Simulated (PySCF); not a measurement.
## Spin states and ions at one geometry of [Ac(OH)2]+

PySCF 2.14.0, RKS PBE, Ac Stuttgart RSC 1997 with ECP60, O def2-SVP, H def2-SVP; non-relativistic Hamiltonian with scalar-relativistic core potentials where named; density fitting; no spin-orbit coupling; singlets restricted, open shells unrestricted. The geometry is relaxed for charge +1, singlet, vacuum:

```xyz
5

Ac   -0.7898    0.7529   -0.0556
O     0.0917    0.0415    1.7530
H     0.5794   -0.3718    2.4875
O     0.0917   -0.2163   -1.7401
H     0.5794   -0.7329   -2.4060
```

Energies count from the relaxed state; an electron taken off or put on is at rest in vacuum. Charges and spins are Mulliken's.

Problem. Order these states by energy, lowest first.
A. charge 0, doublet, vacuum
B. charge +2, doublet, vacuum
C. charge +1, triplet, vacuum
D. charge +1, singlet, vacuum

Solution. A (-5.02 eV), D (0.00 eV), C (4.94 eV), B (15.02 eV).

Problem. How do charge and spin on the first atom follow?

Solution. 
| state | spin squared | charge on Ac1 (e) | spin on Ac1 (e) | dipole about the centre of mass (D) |
| --- | --- | --- | --- | --- |
| charge +1, singlet, vacuum | 0.00 | 1.28 | 0.00 | 2.61 |
| charge +1, triplet, vacuum | 2.00 | 0.90 | 1.02 | 1.35 |
| charge +2, doublet, vacuum | 0.76 | 1.76 | -0.01 | 0.73 |
| charge 0, doublet, vacuum | 0.75 | 0.41 | 1.02 | 0.08 |

With an electron taken off (doublet) the charges change, summed by element, by Ac +0.49 e, O +0.37 e, H +0.15 e. The vertical ionisation energy is 15.02 eV, against −ε(HOMO) = 11.56 eV of the relaxed state. The level lies 3.5 eV too high, as is usual for semilocal functionals and global hybrids, which keep a self-interaction error.

With an electron put on (doublet) the charges change, summed by element, by Ac -0.87 e, O -0.04 e, H -0.09 e. The vertical electron affinity is 5.02 eV, against −ε(LUMO) = 7.12 eV of the relaxed state.

Open shells may have lower solutions than those found. Hard to converge, so the more doubtful: charge +1, triplet, vacuum; charge +2, doublet, vacuum.

Timing: 6 timed runs behind this (inputs of 5 atoms) took 6.1 s to 2.4 min of wall time each (median 81 s), on 2 threads of Arm Neoverse V1. The hosts were shared, so the times are rough.
